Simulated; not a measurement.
Db3+, 102 electrons, occupied as [Rn] 5f14 6d2.

All-electron calculation, scalar-relativistic Kohn-Sham, Slater X-alpha with alpha = 0.961, spin-polarised, spherical densities, point nucleus; open shells are filled with parallel spins first (spin-orbit coupling, left out, can overturn this in heavy ions). Program: a radial shooting solver on a logarithmic mesh with Libxc functionals.

Energy parts (hartree):
| part | energy |
|---|---|
| total | -39744.3934 |
| kinetic | 50501.9270 |
| electron-nucleus | -103797.4344 |
| Hartree | 14383.2896 |
| exchange | -832.1756 |

Orbitals (lengths in bohr, moments of r in powers of bohr; r(90%) holds 90 % of the orbital's charge):
orbital  occ.  eigenvalue (hartree)  r(90%)       <r^4>
1s up       1             -5985.874  0.0207   9.141e-08
1s down     1             -5985.874  0.0207   9.141e-08
2s up       1             -1185.641  0.0726  0.00001160
2s down     1             -1185.638  0.0726  0.00001160
2p up       3             -926.2219  0.0741  0.00001263
2p down     3             -926.2197  0.0741  0.00001263
3s up       1             -313.3677   0.176   0.0004087
3s down     1             -313.3672   0.176   0.0004087
3p up       3             -243.4257   0.191   0.0005578
3p down     3             -243.4253   0.191   0.0005578
3d up       5             -195.9108   0.181   0.0004403
3d down     5             -195.9096   0.181   0.0004403
4s up       1             -87.18016   0.365    0.007732
4s down     1             -87.17850   0.365    0.007732
4p up       3             -64.45632   0.406     0.01179
4p down     3             -64.45470   0.406     0.01179
4d up       5             -46.29544   0.428     0.01429
4d down     5             -46.29352   0.428     0.01429
4f up       7             -28.54408   0.424     0.01359
4f down     7             -28.54247   0.424     0.01359
5s up       1             -21.91265   0.719      0.1185
5s down     1             -21.90937   0.719      0.1185
5p up       3             -14.48922   0.829      0.2088
5p down     3             -14.48645   0.829      0.2086
5d up       5              -8.07276   0.966      0.3802
5d down     5              -8.06916   0.965      0.3786
5f up       7              -2.17671    1.35       1.493
5f down     7              -2.16068    1.33       1.405
6s up       1              -4.37513    1.55       2.523
6s down     1              -4.34218    1.54       2.452
6p up       3              -2.57212    1.97       6.507
6p down     3              -2.50619    1.94       6.169
6d up       2              -1.16927    2.87       28.69
6d down     0              -1.05957    2.84       27.92

The highest occupied level is 6d up at -31.818 eV. For comparison, the ionisation energy in NIST's Atomic Spectra Database is 33 eV (theoretical). In exact Kohn-Sham theory the highest level is minus the ionisation energy, but local and semilocal functionals leave it too shallow, through self-interaction and a potential that decays too fast; potentials with the right tail come closer. Summed over all electrons, <r^2> = 47.42 bohr^2, which gives a Langevin (diamagnetic) susceptibility term of -37.6 x 10^-6 cm^3/mol.

The run behind this needed 0.4 s (wall time) on one thread (processor not recorded).
